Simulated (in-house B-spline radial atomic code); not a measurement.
The outermost shell (largest non-relativistic mean radius) with and without relativity; Dirac values are averaged over j. Computed with a radial B-spline atomic code at the basis-set limit: non-relativistic Hartree-Fock and Dirac-Hartree-Fock, averages of the configuration (point nuclei without relativity, finite nuclei with it).

| ion | configuration | outermost shell | radius non-relativistic (bohr) | radius Dirac (bohr) | radius change (%) | level non-relativistic (eV) | level Dirac (eV) | spin-orbit splitting (eV) |
| --- | --- | --- | --- | --- | --- | --- | --- | --- |
| Tl6+ | [Xe] 4f14 5d7 | 5d | 1.2152 | 1.2247 | 0.78235 | -102.674 | -100.62 | 2.783 |
| Pb6+ | [Xe] 4f14 5d8 | ? | ? | ? | ? | ? | ? | ? |
| Bi6+ | [Xe] 4f14 5d9 | 5d | 1.1511 | 1.1593 | 0.71723 | -109.375 | -107.18 | 3.4319 |
| Po6+ | [Xe] 4f14 5d10 | 5d | 1.1221 | 1.1298 | 0.68569 | -112.741 | -110.48 | 3.79 |
| At6+ | [Xe] 4f14 5d10 6s1 | ? | ? | ? | ? | ? | ? | ? |
| Rn6+ | [Xe] 4f14 5d10 6s2 | 6s | 1.8854 | 1.7063 | -9.4965 | -79.713 | -88.68 | - |

Fill in the row of Pb6+.

outermost shell: 5d; radius non-relativistic (bohr): 1.1822; radius Dirac (bohr): 1.191; radius change (%): 0.74949; level non-relativistic (eV): -106.019; level Dirac (eV): -103.9; spin-orbit splitting (eV): 3.0966.

Fill in the row of At6+.

outermost shell: 6s; radius non-relativistic (bohr): 1.9451; radius Dirac (bohr): 1.7608; radius change (%): -9.4758; level non-relativistic (eV): -76.846; level Dirac (eV): -85.465.

Which member changes most?

Radon (Rn6+): its 6s shell contracts by 9.5 %.

Time and hardware: 12 timed runs behind this needed 0.1 to 2.4 s of wall time each (median 0.85 s), on one thread (processor not recorded).
